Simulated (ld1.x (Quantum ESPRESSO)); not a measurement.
BP86 PAW dataset for La, scalar-relativistic all-electron reference.

```json
{
 "Element": "La (Z = 57)",
 "Generator": "ld1.x (Quantum ESPRESSO) 7.5",
 "Type": "PAW",
 "Functional": "BP86",
 "Relativity": "scalar-relativistic",
 "Frozen core": "[Kr] 4d10 5s2",
 "Valence charge": "9",
 "Reference configuration": "4f0 5p6 5d1 6s1.75 6p0.25",
 "Partial waves": "6s (bound): rcut 2.95, rcutus 3.85 bohr; 6s channel at 3.7 Ry: rcut 2.95, rcutus 3.85 bohr; 5p (bound): rcut 2.70, rcutus 3.10 bohr; 6p (bound): rcut 2.70, rcutus 3.10 bohr; 5d (bound): rcut 0.70, rcutus 0.95 bohr; 5d channel at 2.25 Ry: rcut 0.70, rcutus 0.95 bohr; 4f (bound, empty): rcut 2.00, rcutus 2.10 bohr; 4f channel at 0.2 Ry: rcut 2.00, rcutus 2.10 bohr",
 "Local potential": "all-electron potential smoothed inside 3.50 bohr (lloc = -1)",
 "Core correction": "a·sin(br)/r model core inside 0.65 bohr",
 "Augmentation charge": "BESSEL, radius 0.70 bohr"
}
```

All-electron outer shells of the reference configuration (BP86, scalar-relativistic, ld1.x):

```json
{"shell": "4d", "level (eV)": "-104.22", "outermost node (bohr)": "0.32", "outermost maximum (bohr)": "0.68"}
{"shell": "5s", "level (eV)": "-39.31", "outermost node (bohr)": "0.77", "outermost maximum (bohr)": "1.41"}
{"shell": "5p", "level (eV)": "-22.76", "outermost node (bohr)": "0.83", "outermost maximum (bohr)": "1.58"}
{"shell": "4f", "level (eV)": "-4.74", "outermost node (bohr)": "–", "outermost maximum (bohr)": "0.75"}
{"shell": "6s", "level (eV)": "-3.97", "outermost node (bohr)": "1.86", "outermost maximum (bohr)": "3.79"}
{"shell": "5d", "level (eV)": "-3.43", "outermost node (bohr)": "0.95", "outermost maximum (bohr)": "2.21"}
{"shell": "6p", "level (eV)": "-1.58", "outermost node (bohr)": "2.20", "outermost maximum (bohr)": "4.93"}
```

(1) Does the generator finish with these settings?

Results:

(1) No. ld1.x (Quantum ESPRESSO) 7.5 stopped with "new_paw_hamiltonian: negative rho": the spherical valence density built from the smooth waves and the augmentation charge turned negative at some radius.

Cost: the run behind this lasted 0.17 s of wall time on one thread (processor not recorded).
